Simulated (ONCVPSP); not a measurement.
# Building the ONCV potential for U (PBE, scalar-relativistic).

ONCVPSP 4.0.1 input, shortened (lines: element, Z, core and valence counts, functional; n l f; lmax; l rc ep ncon nbas qcut; lloc lpopt rc5 dvloc0; l nproj debl; icmod fcfact rcfact), PBE, scalar-relativistic:

```
  U 92.00   12    5        4      upf
    1    0    2.00
    2    0    2.00
    2    1    6.00
    3    0    2.00
    3    1    6.00
    3    2   10.00
    4    0    2.00
    4    1    6.00
    4    2   10.00
    4    3   14.00
    5    0    2.00
    5    1    6.00
    5    2   10.00
    5    3    4.00
    6    0    2.00
    6    1    6.00
    7    0    2.00
    3
    0    2.75    0.00    4    8    3.80
    1    1.85    0.00    4    8    3.80
    2    0.90    0.00    4    8   11.20
    3    1.30    0.00    4    8    9.50
    4    5    0.70    2.00
    0    2    1.30
    1    1    1.60
    2    3    3.70
    3    1    3.40
    1    0.25    0.00
```

- Cutoffs needed: 64 Ha and 245 Ha (the cutoffs (Ha) at which the residual kinetic energy of the hardest occupied pseudo-wave falls to 1 and 0.1 mHa per electron)
- Ghost test: ghosts flagged at negative energy: s at -749.5 eV, s at -61.9 eV, p at -551.3 eV, d at -4162.6 eV; GHOST(+) flagged for p at 12.2 eV; a true bound ghost makes a file unfit for plane-wave use
- Configuration tests: 4 of 4 tests not solved or not reliable
- rms error of d²Exc/dni dnj: 4.09 mHa without and 2.19 mHa with the model core

Cost: the ONCVPSP run behind this needed 6.7 s of wall time on one thread (processor not recorded).
